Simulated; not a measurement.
Np33+, 60 electrons, occupied as [Kr] 4d10 4f14. All-electron calculation, non-relativistic Kohn-Sham, TPSS, spin-polarised, spherical densities, point nucleus; meta-GGA in the generalised Kohn-Sham scheme; relativity is left out, which matters for an element this heavy. Program: a radial shooting solver on a logarithmic mesh with Libxc functionals.

Unscreened Slater integrals over Kohn-Sham orbitals (cm^-1). They are taken over the spin-up orbitals. Empty in this configuration: 5s.

integral    value
F0(4f,4f)  605490
F2(4f,4f)  317750
F4(4f,4f)  206540
F6(4f,4f)  150840
F0(4f,4d)  580560
F2(4f,4d)  289650
F4(4f,4d)  187810
G1(4f,4d)  306240
G3(4f,4d)  207620
G5(4f,4d)  151410
F0(4f,4p)  573730
F2(4f,4p)  287190
G2(4f,4p)  226620
G4(4f,4p)  165660
F0(4f,4s)  572270
G3(4f,4s)  187860
F0(4f,5s)  365490
G3(4f,5s)   33679
F0(4d,4d)  566910
F2(4d,4d)  291010
F4(4d,4d)  197290
F0(4d,4p)  560650
F2(4d,4p)  289380
G1(4d,4p)  355960
G3(4d,4p)  228490
F0(4d,4s)  559080
G2(4d,4s)  272560
F0(4d,5s)  361940
G2(4d,5s)   36069
F0(4p,4p)  556140
F2(4p,4p)  292470
F0(4p,4s)  554660
G1(4p,4s)  376370
F0(4p,5s)  360640
G1(4p,5s)   34618
F0(4s,4s)  553500
F0(4s,5s)  360240
G0(4s,5s)   25263
F0(5s,5s)  299170

Cost: the run behind this needed 0.21 s (wall time) on one thread (processor not recorded).
